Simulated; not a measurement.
System: SnH$_{2}$, net charge 2, singlet state. 
Coordinates optimised at B3LYP-D3(BJ)/def2-TZVP:
```
Sn
H 1 2.4750
H 2 0.7746 1 81.00
```
Charge +2, spin multiplicity 1.

Property: vertical triplet-singlet gap (E(triplet) - E(singlet); each state is the SCF solution reached for its spin), in kJ/mol. Valence correlation only, unless marked. UHF or UKS for open shells. Spin-orbit coupling is left out. Frozen are the shells of the preceding noble gas and the d and f shells that filled before the atom's block. Past Kr the def2 sets carry scalar-relativistic core potentials. Basis-set limits of correlation are two-point, X^-3; Hartree-Fock from the larger set. The bracket is a focal-point correction in the basis named.

```tsv
level	program	vertical triplet-singlet gap (kJ/mol)	minus last row
PBE0/def2-TZVPD	unnamed code	560.6	17.1
BHLYP/def2-TZVPD	unnamed code	566.5	23.0
RI-MP2/def2-QZVPPD	unnamed code	530.7	-12.8
SCS-MP2/def2-TZVPPD	unnamed code	545.1	1.6
CCSD(T)/def2-QZVPPD	unnamed code	543.3	-0.2
RI-MP2/CBS(def2-TZVPPD,def2-QZVPPD)+[CCSD(T)-MP2]/def2-SVPD	unnamed code	549.4	5.9
CCSD(T)/CBS(def2-TZVPPD,def2-QZVPPD)	unnamed code	543.5	0.0
```
